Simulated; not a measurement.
One change: `BCC#C` becomes `C#CCCC`.

PBE0-D4/def2-TZVP geometries, multiplicity 1. Each molecule was computed in one conformer, which needn't be the lowest.

```json
{"property": "ideal-gas entropy at 298 K and 1 bar (rigid rotor, harmonic PBE0-D4/def2-TZVP) / J/(mol·K)", "`BCC#C`": "300"}
{"property": "HOMO energy (ωB97M-V/def2-TZVPP) / eV", "`BCC#C`": "-9.82"}
{"property": "HOMO energy (PBE/def2-TZVPP) / eV", "`BCC#C`": "-6.35"}
{"property": "LUMO energy (ωB97M-V/def2-TZVPP) / eV", "`BCC#C`": "0.34"}
{"property": "HOMO–LUMO gap (ωB97M-V/def2-TZVPP) / eV", "`BCC#C`": "10.16"}
{"property": "HOMO–LUMO gap (PBE/def2-TZVPP) / eV", "`BCC#C`": "3.69"}
```

(1) What does the change do to each property? (Estimate.)

Results:

(1) The program gave:
```json
{"property": "ideal-gas entropy at 298 K and 1 bar (rigid rotor, harmonic PBE0-D4/def2-TZVP) / J/(mol·K)", "`C#CCCC`": "320", "shift": "20"}
{"property": "HOMO energy (ωB97M-V/def2-TZVPP) / eV", "`C#CCCC`": "-9.93", "shift": "-0.11"}
{"property": "HOMO energy (PBE/def2-TZVPP) / eV", "`C#CCCC`": "-6.42", "shift": "-0.07"}
{"property": "LUMO energy (ωB97M-V/def2-TZVPP) / eV", "`C#CCCC`": "2.51", "shift": "2.17"}
{"property": "HOMO–LUMO gap (ωB97M-V/def2-TZVPP) / eV", "`C#CCCC`": "12.44", "shift": "2.28"}
{"property": "HOMO–LUMO gap (PBE/def2-TZVPP) / eV", "`C#CCCC`": "6.51", "shift": "2.82"}
```

With PBE0 the HOMO falls by 0.09 eV and the LUMO rises by 2.60 eV, so the gap widens by about 2.69 eV. PBE moves the HOMO by -0.07 eV and ωB97M-V by -0.11 eV. The zero-point energy changes by 124.9 kJ/mol with +12 modes.

Positive LUMOs are unbound, so they and the gaps depend on the basis.

Wall times of runs on species here (9 to 13 atoms): PBE0-D4/def2-TZVPP single point (2 runs), 1.3 to 2.7 s each; B97M-V/def2-TZVPP single point (2 runs), 3.1 to 9 s each; wB97M-V/def2-TZVPP single point (2 runs), 4.3 to 11 s each; PBE0-D4/def2-TZVP relaxation (2 runs), 19 to 20 s each; PBE0-D4/def2-TZVP vibrational analysis (2 runs), 53 s to 2.6 min each. They ran on 2 to 4 threads of Arm Neoverse V1 or Intel Xeon Platinum 8581C. The hosts were shared with other jobs. The program was a development build.
